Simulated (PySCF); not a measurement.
[Ac(H2O)]3+ at several levels of theory

Computed with PySCF 2.14.0 (density fitting, no spin-orbit coupling) at the geometry relaxed with PBE0:

```xyz
4
[Ac(H2O)]3+ (singlet)
Ac    0.0000    0.0000   -0.0587
O     0.0000    0.0000    2.3438
H     0.7728    0.0000    2.9691
H    -0.7728    0.0000    2.9691
```

```tsv
level	basis	state	HOMO (eV)	gap (eV)	charge on Ac1 (e)	population of f-type functions on Ac1 (core shells left out)	dipole about the centre of mass (D)	largest force component (eV/Å)
PBE0	Ac Stuttgart RSC 1997 with ECP60, O def2-SVP, H def2-SVP	singlet	-26.62	8.46	2.61	0.09	3.49	0.01
BLYP	the same	singlet	-24.78	5.64	2.55	0.11	3.75	0.47
PBE0	Ac Stuttgart RSC 1997 with ECP60, O def2-TZVP, H def2-TZVP	singlet	-26.57	8.42	2.67	0.08	3.52	0.35
```

Charges are Mulliken's, which hang on the basis. The relaxation used the grid (50, 194), these runs (75, 302) or, all-electron (x2c bases, spin-free X2C Hamiltonian), (99, 590).

Task: What does r2SCAN with Ac Stuttgart RSC 1997 with ECP60, O def2-SVP, H def2-SVP give here?

Result: state singlet, HOMO (eV) -25.22, gap (eV) 6.81, charge on Ac1 (e) 2.61, population of f-type functions on Ac1 (core shells left out) 0.10, dipole about the centre of mass (D) 3.53, largest force component (eV/Å) 0.12. Time: 9 s on 2 threads of AMD EPYC 7R43 64-Core Processor (Zen 3) (shared host), from an already converged density.

In the first row's basis the gap widens with exact exchange: 5.6 to 6.8 eV for BLYP, r2SCAN (none); 8.5 eV for PBE0 (a fixed share).
